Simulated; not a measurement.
Reactions of C3H7F, SMILES `CC(C)F`.

Program: an electronic-structure code. Geometries: PBE0-D4/def2-TZVP. ΔE: electronic, gas phase. CBS: MP2 limit from def2 TZ/QZ plus the TZ coupled-cluster correction, frozen cores. This one scheme is used for every species. Elements past krypton have def2 core potentials. For Sn outer-core shells are correlated without core-valence functions, which leaves a few kJ/mol of doubt a bond. Each species was taken in one conformer, which may not be the lowest.

(1) Order these by ΔE at CCSD(T)/CBS, lowest first. (Estimate.)
A. `CC(C)F` + `[OH][SnH2][F]` → `C[O][SnH2][F]` + `CCF`
B. `CC(C)F` + `[AlH2][SH]` → `C[CH](C)[AlH][SH]` + H–F
C. `CC(C)F` + CH₃NH₂ → `CNC(C)F` + CH₄
D. `CC(C)F` + `BN` → `BNC(C)F` + CH₄

Largest T1 diagnostic: 0.014, for `[OH][SnH2][F]`.

## Answers

(1) B (-0.46 eV), C (-0.18 eV), D (+0.02 eV), A (+0.80 eV).

Wall-clock times of runs on species here: PBE0-D4/def2-TZVP vibrational analysis (11 runs), 1.2 s to 4.6 min each. They ran on 2 to 4 threads of AMD EPYC 7R13 or Arm Neoverse V1 (where recorded). Some shared hosts; development build.
